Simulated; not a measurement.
Bh+, 106 electrons, occupied as [Rn] 5f14 6d4 7s1 7p1 (not the ground configuration). Calculated with a radial shooting solver on a logarithmic mesh with Libxc functionals: scalar-relativistic Kohn-Sham, PBE, spin-polarised, spherical densities, finite nucleus; open shells are filled with parallel spins first (spin-orbit coupling, left out, can overturn this in heavy ions); Fermi nuclear charge, rms radius 5.97 fm (estimated from 0.836 A^(1/3) + 0.57 fm).

Local quantities along the radius. ELF = 1/(1 + alpha^2) is the electron localisation function; alpha = (tau - tau_W)/tau_unif compares the Pauli kinetic energy density with that of the uniform gas (summed over spins); -r V(r) is the screened charge that the Kohn-Sham potential of spin up presents (atomic units). tau is taken from the large components.

r (bohr),ELF,alpha,-r V(r)
0.0007584,1.000,0.01536,106.4
0.00089,1.000,0.01710,106.3
0.001053,1.000,0.01934,106.2
0.001236,1.000,0.02200,106.0
0.00145,0.999,0.02536,105.8
0.001701,0.999,0.02967,105.6
0.001997,0.999,0.03530,105.3
0.002343,0.998,0.04282,105.0
0.00275,0.997,0.05311,104.7
0.003227,0.995,0.06752,104.3
0.003787,0.992,0.08829,103.9
0.004479,0.986,0.1210,103.3
0.005257,0.972,0.1689,102.7
0.006169,0.944,0.2437,102.0
0.007239,0.884,0.3616,101.2
0.008495,0.771,0.5446,100.3
0.009969,0.605,0.8082,99.32
0.0117,0.442,1.124,98.16
0.01373,0.348,1.369,96.84
0.01611,0.344,1.382,95.36
0.01906,0.432,1.147,93.63
0.02236,0.571,0.8669,91.78
0.02625,0.692,0.6666,89.72
0.0308,0.750,0.5780,87.42
0.03614,0.732,0.6053,84.86
0.04241,0.625,0.7748,82.05
0.04977,0.454,1.097,78.98
0.05841,0.351,1.361,75.63
0.06854,0.401,1.222,72.06
0.08108,0.572,0.8655,68.07
0.09515,0.687,0.6755,64.01
0.1117,0.670,0.7018,59.73
0.131,0.504,0.9917,55.27
0.1538,0.340,1.393,50.66
0.1805,0.398,1.230,46.04
0.2118,0.603,0.8107,41.44
0.2485,0.706,0.6449,36.89
0.2916,0.644,0.7443,32.51
0.345,0.405,1.213,28.12
0.4048,0.292,1.558,24.17
0.4751,0.466,1.071,20.55
0.5575,0.634,0.7606,17.12
0.6542,0.622,0.7790,13.97
0.7678,0.530,0.9421,11.23
0.901,0.465,1.073,8.953
1.057,0.476,1.049,7.143
1.241,0.515,0.9696,5.728
1.468,0.511,0.9783,4.586
1.722,0.461,1.080,3.764
2.021,0.429,1.155,3.154
2.372,0.443,1.122,2.706
2.784,0.466,1.070,2.362
3.267,0.450,1.105,2.078
3.833,0.379,1.280,1.840
4.498,0.272,1.638,1.658
5.279,0.162,2.275,1.543
6.245,0.072,3.585,1.475
7.328,0.023,6.572,1.393
8.6,0.004,15.32,1.270
10.09,0.000,47.49,1.154

On this mesh the ELF has minima near r = 0.016, 0.058, 0.15, 0.40, 0.90 bohr, which separate the shells, and maxima near 0.031 (0.75), 0.095 (0.69), 0.25 (0.71), 0.56 (0.63), 1.2 (0.52), 2.8 (0.47).

Time and hardware: the calculation behind this took 0.47 s (wall time) on one thread of Arm Neoverse N1. The host was shared, so the time is rough.
